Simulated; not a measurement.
Results of a calculation; reference values are marked as such.
Species: Fl1.5+. Configuration: [Rn] 5f14 6d10 7p(up 1, down 1) 7s(up 0.25, down 0.25) (fractional occupations, a model configuration).

Level of theory: scalar-relativistic Kohn-Sham, PBE, spin-polarised, spherical densities, point nucleus (a radial shooting solver on a logarithmic mesh with Libxc functionals).

Energy parts (hartree):
total: -49434.6477
kinetic: 68226.6547
electron-nucleus: -134306.4053
Hartree: 17354.0797
exchange-correlation: -708.9769

Orbitals (lengths in bohr, moments of r in powers of bohr; <r^-3> diverges for s and p1/2; r(max) is where P^2 peaks):
orbital  occ.  eigenvalue (hartree)      <r^4>    r(max)  <r^-3>      <r^2>
1s          2             -7494.371  5.352e-08  0.004909       -  0.0001291
2s          2             -1541.347  6.430e-06   0.03273       -   0.001877
2p          6             -1129.539  8.423e-06   0.03108  127200   0.002035
3s          2             -415.0113  0.0002318   0.09544       -    0.01232
3p          6             -305.7578  0.0003655    0.1054   33770    0.01527
3d         10             -244.4723  0.0002974   0.08759    2865    0.01310
4s          2             -120.0739   0.004327    0.2121       -    0.05511
4p          6             -84.88841   0.007395    0.2407    9884    0.07160
4d         10             -61.59285   0.009019    0.2436   792.7    0.07735
4f         14             -40.29645   0.008100    0.2049   186.0    0.06958
5s          2             -32.19607    0.06175    0.4220       -     0.2113
5p          6             -20.47756     0.1178    0.4890    2861     0.2899
5d         10             -11.93646     0.1995    0.5371   204.0     0.3702
6s          2              -6.61195      1.021    0.8296       -     0.8565
5f         14              -4.16309     0.4499    0.5883   35.81     0.5241
6p          6              -3.39510      2.662     1.016   599.7      1.362
6d         10              -1.16074      10.86     1.289   27.13      2.606
7s        0.5              -1.07272      32.79     1.837       -      4.738
7p          2              -0.51974      147.1     2.576   65.28      9.881

The highest occupied level is 7p at -14.143 eV. The density falls to 0.001 e/bohr^3 at r = 4.41 bohr.

The calculation behind this took 0.47 s (wall time) on one thread (processor not recorded).
